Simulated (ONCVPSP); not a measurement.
# How hard is this aluminium (Al) ONCV potential?

```
Element                 : aluminium
Generator               : ONCVPSP 4.0.1
Type                    : optimised norm-conserving Vanderbilt (ONCV)
Functional              : LDA (Perdew-Zunger)
Relativity              : non-relativistic
Frozen core             : [Ne]
Valence charge          : 3
Reference configuration : 3s2 3p1
Partial waves           : 3s: rc 2.00 bohr, ncon 4, nbas 9, qcut 3.7 1/bohr, 2 projectors, debl 3.1 Ha; 3p: rc 2.00 bohr, ncon 5, nbas 8, qcut 4.9 1/bohr, 2 projectors, debl 3.3 Ha; d scattering state at 0.33 Ha: rc 1.70 bohr, ncon 4, nbas 7, qcut 4.7 1/bohr, 2 projectors, debl 4 Ha
Local potential         : polynomial inside 1.25 bohr (lpopt 5, dvloc0 4 Ha)
Core correction         : none
```

Problem. For each optimised wave give the share of its norm inside rc, the residual kinetic energy above qcut (Ha) and the cutoffs (Ha) for errors of 10, 1, 0.1 and 0.01 mHa per electron.

Solution.

```csv
wave,norm inside rc,residual KE,10 mHa,1 mHa,0.1 mHa,0.01 mHa
3s,0.330,2.0e-04,3.4,5.5,9.3,50.1
s projector 2,0.141,2.3e-02,7.5,14.9,62.9,75.2
3p,0.156,8.7e-05,1.3,2.2,11.4,42.4
p projector 2,0.162,1.7e-02,16.5,57.4,66.4,72.6
d projector 1,0.123,1.4e-03,6.5,12.0,47.0,58.6
d projector 2,0.170,1.4e-01,19.4,60.4,75.6,84.3
```

The occupied waves need 5.5 Ha and 11 Ha for 1 and 0.1 mHa. The cutoffs count occupied waves only; projector 2 of the d channel, the hardest unoccupied one, needs 60 Ha at the loose tolerance.

Time and hardware: the ONCVPSP run behind this took 3.9 s of wall time on one thread (processor not recorded).
